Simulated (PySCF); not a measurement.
**Structure elucidation problem**

Molecular formula: C7H13NSi. Simulated spectra:

1H NMR (500 MHz, computed): δ 8.60 (s, 1H), 6.26 (br s, 1H), 6.10 (m, 1H), 6.00 (m, 1H), 5.78 (br s, 1H), 5.01 (s, 2H), 1.99 (s, 3H), 1.99 (s, 3H).

13C{1H} NMR (computed): δ 183.2 (CH), 156.1 (C), 148.6 (C), 138.6 (CH2), 137.4 (CH2), 24.2 (CH3), 19.2 (CH3).

PySCF 2.14.0 with density-fitted response routines calculation with geometry: PBE0-D3(BJ)/def2-SVP and shielding tensors at PBE0/pcSseg-1 (GIAO); no solvent model, one computed conformer, one averaged value for each set of equivalent atoms, relativity neglected.

Scale: TMS for 1H, 13C (reference shieldings calculated alike).

Question: Choose the structure that fits.
A. C=C1CC/C1=C\C[SiH2]N
B. C=C([SiH2]/N=C\C)C1CC1
C. C=C(C)/C=N/[SiH2]C(=C)C

Answer: C. 

1. Rings plus π bonds: 3 (no ring in the answer).
2. 7 carbon signals for 7 carbons: no two carbons are equivalent.
3. Carbon types of the structure: 2 × C, 1 × CH, 2 × CH2, 2 × CH3, leaving 2 H on heteroatoms.
4. δC 183.2: C=N carbon.
5. δC 156.1, 148.6: fully substituted alkene carbon; as expected for a trigonal carbon in a double bond.
6. δC 138.6, 137.4: terminal =CH2 carbon; the olefinic region.
7. δH 8.60: hydrogen on a C=N carbon.
8. δH 1.99, 1.99: hydrogen on an allylic methyl carbon; allylic position.

The others: C=C([SiH2]/N=C\C)C1CC1 would give 6 carbon signals, not 7; C=C1CC/C1=C\C[SiH2]N would give 7 signals for carbon-bound and other non-exchanging H, not 8.

Shifts are as computed. Against solution values, carbons near 30 ppm lie about +2 ppm off and those near 130 ppm about +5 ppm. Of 1309 compounds with measured shifts, 239 miss one by over three times the rms of a fit or turn the order of signals round; such compounds aren't used in these exercises. Multiplicities follow the n + 1 count of equivalent neighbours, as no J values were calculated; m marks all less simple cases, F and P coupling included.

Run times: 3 timed runs behind this (PBE0/pcSseg-1 NMR shielding; inputs of 22 atoms) needed 35 to 91 s of wall time each, on one thread of various Arm Neoverse processors. The hosts were shared with other jobs, which can slow a run.
